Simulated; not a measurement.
Reactions of `[Cl][Ga]([Cl])[Br]`.

Program: an electronic-structure code. Geometries: PBE0-D4/def2-TZVP. ΔE: electronic, gas phase. CBS: MP2 limit from def2 TZ/QZ plus the TZ coupled-cluster correction, frozen cores. This one scheme is used for every species. For Br, Ga outer-core shells are correlated without core-valence functions, which leaves a few kJ/mol of doubt a bond. Scalar relativity is left out up to krypton. One conformer a species, not always the lowest.

Problem. Order these by ΔE at CCSD(T)/CBS, lowest first. (An estimate is asked.)
A. `[Cl][Ga]([Cl])[Br]` + H–F → `[F][Ga]([Cl])[Cl]` + HBr
B. `[Cl][Ga]([Cl])[Br]` + `ClC1BC1` → `[Cl][GaH][Br]` + `ClC1(Cl)BC1`
C. `[Cl][Ga]([Cl])[Br]` + `[Cl][GaH][Br]` → `[Cl][Ga]([Br])[Br]` + `[Cl][GaH][Cl]`
D. `[Cl][Ga]([Cl])[Br]` + `C=CC(C)C` → `C=[CH][Ga]([Cl])[Cl]` + `CC(C)Br`
E. `[Cl][Ga]([Cl])[Br]` + CH₃NH₂ → `C[NH][Ga]([Cl])[Cl]` + HBr
F. `[Cl][Ga]([Cl])[Br]` + `N[SiH2][SiH2]F` → `[NH2][Ga]([Cl])[Br]` + `F[SiH2][SiH2]Cl`

Solution. C (-1.6 kJ/mol), F (+7.8 kJ/mol), A (+51.9 kJ/mol), E (+68.2 kJ/mol), D (+116.7 kJ/mol), B (+174.7 kJ/mol).

Largest T1 diagnostic: 0.012, for `[F][Ga]([Cl])[Cl]`.

Wall-clock times of runs on species here: PBE0-D4/def2-TZVP vibrational analysis (15 runs), 1.2 s to 3.5 min each. They ran on 2 to 4 threads of various AMD EPYC, Arm Neoverse and Intel Xeon processors (where recorded), plus one NVIDIA H100 GPU for one of the runs. Some shared hosts and GPUs; development build.
